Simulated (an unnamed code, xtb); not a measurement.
Final energies of C4H12Si, multiplicity 1 in kcal/mol relative to the start "C[Si](C)(C)C", each level at its own relaxed geometry (xtb for GFN2-xTB, else the unnamed code in def2-TZVP; the unnamed code runs restricted). An optimiser finds the nearest stationary point, so a lower structure may exist.

Each isomer stands in the conformation that its start led to.

The structure taken as zero, at PBE0/def2-TZVP:

```xyz
17

C     -0.2454     1.7950    -0.4928
C     -0.7203    -0.2835     1.7106
C     -0.8690    -1.1132    -1.2373
C      1.8347    -0.3984     0.0196
Si     0.0000     0.0000     0.0000
H     -1.3067     2.0580    -0.5133
H      0.2505     2.4696     0.2106
H      0.1648     1.9918    -1.4872
H     -1.7904    -0.0593     1.7312
H     -0.2333     0.3523     2.4551
H     -0.5924    -1.3226     2.0263
H     -0.7439    -2.1678    -0.9766
H     -1.9419    -0.9045    -1.2717
H     -0.4704    -0.9707    -2.2456
H      2.2838    -0.2426    -0.9652
H      2.3694     0.2353     0.7326
H      2.0103    -1.4396     0.3038
```
Charge 0, spin multiplicity 1.

| start | ends at PBE0 as | GFN2-xTB | PBE | PBE0 |
|---|---|---|---|---|
| CC[SiH](C)C | same bonds (Cs) | -3.4 | 12.9 | ___ |
| C[SiH2]C(C)C | same bonds (Cs) | -8.8 | 24.0 | ___ |
| CCC[SiH2]C | same bonds (Cs) | -9.4 | 22.3 | ___ |
| C[Si](C)(C)C | same bonds (Td) | 0.0 | 0.0 | 0.0 |
| CC[SiH2]CC | same bonds (C2v) | -7.4 | 25.1 | ___ |

Q: Estimate the withheld PBE0 energies.

A: 
- CC[SiH](C)C, PBE0: 13.0
- C[SiH2]C(C)C, PBE0: 24.1
- CCC[SiH2]C, PBE0: 22.4
- CC[SiH2]CC, PBE0: 25.3
